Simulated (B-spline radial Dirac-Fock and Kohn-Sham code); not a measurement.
## Ionisation of each subshell: Mt⁷⁸⁺

System: the Mt⁷⁸⁺ ion, configuration [Ar] 3d10 4s2 4p1 (predicted ground configuration); nuclear rms radius 6.0196 fm (A = 277).

Calculated with an atomic code on a B-spline grid, using multi-electron Dirac-Fock with separately optimised hole states, Breit and Lamb-shift corrections added in first order. Correlation energy is missing from these numbers. Energies are counted from the vacuum level.

All terms are in eV, carry their sign (relaxation lowers the binding energy) and add up to the binding energy; ⟨r⟩ is the mean radius of the orbital in the initial state.

```csv
subshell,−ε (Koopmans),relaxation,Breit,self-energy,vacuum polarisation,binding energy,⟨r⟩ (bohr)
K,184537.7,-72.03,-885.11,-715.10,237.47,183102.9,0.010
L1,41684.3,-25.33,-123.59,-134.64,44.78,41445.5,0.042
L2,40660.0,-32.04,-204.99,-27.10,10.12,40406.0,0.033
L3,31312.2,-22.56,-91.71,-12.52,-1.13,31184.3,0.046
M1,15002.1,-4.71,-29.44,-32.49,11.17,14946.6,0.110
M2,14535.7,-5.97,-47.49,-7.62,2.85,14477.5,0.102
M3,12178.7,-3.78,-20.76,-4.05,-0.36,12149.7,0.123
M4,11503.9,-5.56,-20.05,1.34,-0.40,11479.3,0.105
M5,11081.6,-4.73,-13.83,0.38,-0.36,11063.0,0.111
N1,7358.8,-0.51,-10.43,-11.28,3.90,7340.4,0.220
"N2,3",6612.3,-0.44,-10.05,-1.88,0.26,6600.1,0.243
```

For the deepest level, K (1s), the Breit terms make up -0.483 % of the binding energy, QED -0.261 % and orbital relaxation -0.039 %.

Going to the tabulated ground configuration of the next ion removes an electron from N2,3 (4p), computed at 6600.1 eV. NIST lists 7150 ± 120 eV as the ionisation energy of this species (theoretical), +549.85 eV from the computed value. Where a p, d or f shell is open in either ion the computed value averages over both j values and all terms, while the table refers to the lowest levels; that difference holds spin-orbit splitting (largest in heavy or highly charged ions), term energies where several electrons share open shells, and correlation, and it can reach 10 % or more.
